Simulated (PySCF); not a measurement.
[Yb(Cp)(CH3)2]− at several levels of theory

Computed with PySCF 2.14.0 (density fitting, no spin-orbit coupling) at the geometry relaxed with PBE0:

```xyz
19
[Yb(Cp)(CH3)2]− (singlet in the valence; each metal's 4f electrons, 14 of them, lie in its core potential, out of spins and levels)
Yb    0.0000   -0.0023   -0.5867
C     0.0000    1.2039    2.0409
C    -1.1459    0.3720    2.0440
C    -0.7085   -0.9726    2.0463
C     0.7085   -0.9726    2.0463
C     1.1459    0.3720    2.0440
H     0.0000    2.2966    2.0602
H    -2.1850    0.7070    2.0434
H    -1.3534   -1.8543    2.0609
H     1.3534   -1.8543    2.0609
H     2.1850    0.7070    2.0434
C     2.1453   -0.0008   -2.0541
H     2.1893    0.8856   -2.7252
H     3.1160   -0.0104   -1.5141
H     2.1805   -0.8755   -2.7409
C    -2.1453   -0.0008   -2.0541
H    -2.1805   -0.8755   -2.7409
H    -3.1160   -0.0104   -1.5141
H    -2.1893    0.8856   -2.7252
```

```tsv
level	basis	state	HOMO (eV)	gap (eV)	charge on Yb1 (e)	population of f-type functions on Yb1 (polarisation alone where 4f lies in the core)	dipole about the centre of mass (D)	largest force component (eV/Å)
PBE0	Yb lcecp-0-SVP with ECP60, C def2-SVP, H def2-SVP	singlet	–	–	0.60	0.01	2.11	0.02
HF	the same	singlet	–	–	0.94	0.01	2.54	0.50
B3LYP	the same	singlet	–	–	0.51	0.01	2.16	0.23
```

In the lcecp rows the 4f levels are missing from HOMO and gap, and the state counts the valence alone.

Charges are Mulliken's, which hang on the basis. The relaxation used the grid (50, 194), these runs (75, 302) or, all-electron (x2c bases, spin-free X2C Hamiltonian), (99, 590).

Q: What does PBE0 with Yb lcecp-0-TZVP with ECP60, C def2-TZVP, H def2-TZVP give here?

A: state singlet, charge on Yb1 (e) 1.31, population of f-type functions on Yb1 (polarisation alone where 4f lies in the core) 0.01, dipole about the centre of mass (D) 2.38, largest force component (eV/Å) 0.33. Time: 2.4 min on 4 threads of Intel(R) Xeon(R) Processor @ 2.50GHz (Skylake/Cascade Lake), on a shared host, from free ions and atoms.

No frequency check is given that shows the relaxed geometry to be a minimum. An lcecp potential fixes the number of 4f electrons, so in runs with it no electron can move into or out of that shell.
